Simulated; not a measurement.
`[SH][SnH3]` + `C[O][GeH]([CH3])[SeH]` → `[SH][SnH2][SeH]` + `C[O][GeH2][CH3]`  (redistribution)

Computed with an electronic-structure code on PBE0-D4/def2-TZVP structures; ΔE is electronic, products minus reactants. CCSD(T)/CBS adds triple-zeta CCSD(T) − MP2 to the extrapolated MP2 energy (def2 sets, frozen cores). DFT in def2-TZVPP. B3LYP here is the variant with VWN-RPA as its local correlation; programs differ in this. def2 core potentials past Kr. For Ge, Se, Sn outer-core shells are correlated without core-valence functions, which leaves a few kJ/mol of doubt a bond. Scalar relativity is left out up to krypton. Each species was taken in one conformer, which may not be the lowest.

```json
{"level": "PBE-D4", "ΔE (kJ/mol)": "-9.4", "difference from CCSD(T)/CBS": "6.4"}
{"level": "r2SCAN-D4", "ΔE (kJ/mol)": "-10.2", "difference from CCSD(T)/CBS": "5.6"}
{"level": "PBE0-D4", "ΔE (kJ/mol)": "-9.6", "difference from CCSD(T)/CBS": "6.2"}
{"level": "B3LYP-D4", "ΔE (kJ/mol)": "-10.8", "difference from CCSD(T)/CBS": "5.0"}
{"level": "ωB97X-V", "ΔE (kJ/mol)": "-8.9", "difference from CCSD(T)/CBS": "6.9"}
{"level": "ωB97M-V", "ΔE (kJ/mol)": "-8.7", "difference from CCSD(T)/CBS": "7.1"}
{"level": "B2PLYP", "ΔE (kJ/mol)": "-12.4", "difference from CCSD(T)/CBS": "3.4"}
{"level": "PBE", "ΔE (kJ/mol)": "-12.5", "difference from CCSD(T)/CBS": "3.3"}
{"level": "r2SCAN", "ΔE (kJ/mol)": "-11.2", "difference from CCSD(T)/CBS": "4.6"}
{"level": "PBE0", "ΔE (kJ/mol)": "-12.4", "difference from CCSD(T)/CBS": "3.4"}
{"level": "B3LYP", "ΔE (kJ/mol)": "-15.6", "difference from CCSD(T)/CBS": "0.2"}
{"level": "HF/def2-TZVPP", "ΔE (kJ/mol)": "-16.8", "difference from CCSD(T)/CBS": "-1.0"}
{"level": "MP2/def2-TZVPP", "ΔE (kJ/mol)": "-7.2", "difference from CCSD(T)/CBS": "8.6"}
{"level": "SCS-MP2/def2-TZVPP", "ΔE (kJ/mol)": "-8.7", "difference from CCSD(T)/CBS": "7.1"}
{"level": "CCSD/def2-TZVPP", "ΔE (kJ/mol)": "-6.8", "difference from CCSD(T)/CBS": "9.0"}
{"level": "CCSD(T)/def2-TZVPP", "ΔE (kJ/mol)": "-5.5", "difference from CCSD(T)/CBS": "10.3"}
{"level": "HF/def2-QZVPP", "ΔE (kJ/mol)": "-18.4", "difference from CCSD(T)/CBS": "-2.6"}
{"level": "MP2/def2-QZVPP", "ΔE (kJ/mol)": "-13.7", "difference from CCSD(T)/CBS": "2.1"}
{"level": "SCS-MP2/def2-QZVPP", "ΔE (kJ/mol)": "-14.8", "difference from CCSD(T)/CBS": "1.0"}
{"level": "HF/CBS(def2)", "ΔE (kJ/mol)": "-18.6", "difference from CCSD(T)/CBS": "-2.8"}
{"level": "MP2/CBS(def2)", "ΔE (kJ/mol)": "-17.5", "difference from CCSD(T)/CBS": "-1.7"}
{"level": "CCSD/CBS(def2)", "ΔE (kJ/mol)": "-17.0", "difference from CCSD(T)/CBS": "-1.2"}
{"level": "CCSD(T)/CBS", "ΔE (kJ/mol)": "-15.8", "difference from CCSD(T)/CBS": "0"}
```

Largest T1 diagnostic among the species: 0.012.

The D4 term adds +4.8 kJ/mol with B3LYP and +2.8 kJ/mol with PBE0; it sums over pairs of atoms, weighted by their polarisabilities, and B3LYP, whose exchange is more repulsive, gets the larger term. In def2-TZVPP, CCSD(T) changes the Hartree–Fock value by +11.3 kJ/mol (the triples alone add +1.3 kJ/mol) and MP2 changes it by +9.5 kJ/mol.

CCSD(T)/CBS has its own doubt, a few kJ/mol and more with outer-core shells, so smaller differences from it don't rank the levels.

Wall-clock times of runs on species here (6 to 13 atoms): PBE-D4/def2-TZVPP single point (4 runs), 0.9 to 12 s each on 2 to 4 threads, plus one NVIDIA H100 GPU for one of the runs; r2SCAN-D4/def2-TZVPP single point (4 runs), 1.6 to 13 s each on 2 to 4 threads, plus one NVIDIA H100 GPU for one of the runs; B97M-V/def2-TZVPP single point (3 runs), 2.5 to 9 s each on 2 to 4 threads; wB97M-V/def2-TZVPP single point (4 runs), 3.6 to 14 s each on 2 to 4 threads, plus one NVIDIA H100 GPU for one of the runs; PBE0-D4/def2-TZVP relaxation (4 runs), 5.5 s to 1.7 min each on 2 to 4 threads, plus one NVIDIA H100 GPU for one of the runs; PBE0-D4/def2-TZVP vibrational analysis (3 runs), 25 s to 1.8 min each on 2 to 4 threads. They ran on AMD EPYC 7R13 or Intel Xeon 6975P-C (where recorded). Some hosts and some GPUs were shared, and the program was a development build.
